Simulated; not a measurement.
Results of a calculation; reference values are marked as such.
Species: Ce III. Configuration: [Kr] 4d10 4f2 5s2 5p5.5 6p0.5 (fractional occupations, a model configuration). Code: a radial shooting solver on a logarithmic mesh with Libxc functionals. Model: non-relativistic Kohn-Sham, PBEsol, spin-polarised, spherical densities, point nucleus; open shells are filled with parallel spins first (spin-orbit coupling, left out, can overturn this in heavy ions); relativity is left out, which matters for an element this heavy.

Unscreened Slater integrals over Kohn-Sham orbitals (cm^-1). They are taken over the spin-up orbitals.

integral,value
"F0(6p,6p)",43699
"F2(6p,6p)",24163
"F0(6p,4f)",56958
"F2(6p,4f)",8939.1
"G2(6p,4f)",2454.0
"G4(6p,4f)",2236.8
"F0(6p,5p)",54553
"F2(6p,5p)",14299
"G0(6p,5p)",2765.1
"G2(6p,5p)",3796.5
"F0(6p,5s)",55212
"G1(6p,5s)",4290.2
"F0(4f,4f)",187610
"F2(4f,4f)",86534
"F4(4f,4f)",53763
"F6(4f,4f)",38527
"F0(4f,5p)",129070
"F2(4f,5p)",48003
"G2(4f,5p)",28048
"G4(4f,5p)",21168
"F0(4f,5s)",140180
"G3(4f,5s)",29241
"F0(5p,5p)",110260
"F2(5p,5p)",59721
"F0(5p,5s)",116060
"G1(5p,5s)",79521
"F0(5s,5s)",123120

Derived for the open shells (J is the average intra-shell exchange parameter used in DFT+U). 4f: F4/F2 = 0.621, F6/F2 = 0.445, J = (286 F2 + 195 F4 + 250 F6)/6435 = 6972 cm^-1. 5p: J = F2/5 = 11940 cm^-1. 6p: J = F2/5 = 4833 cm^-1.

The calculation behind this took 0.28 s (wall time) on one thread (processor not recorded).
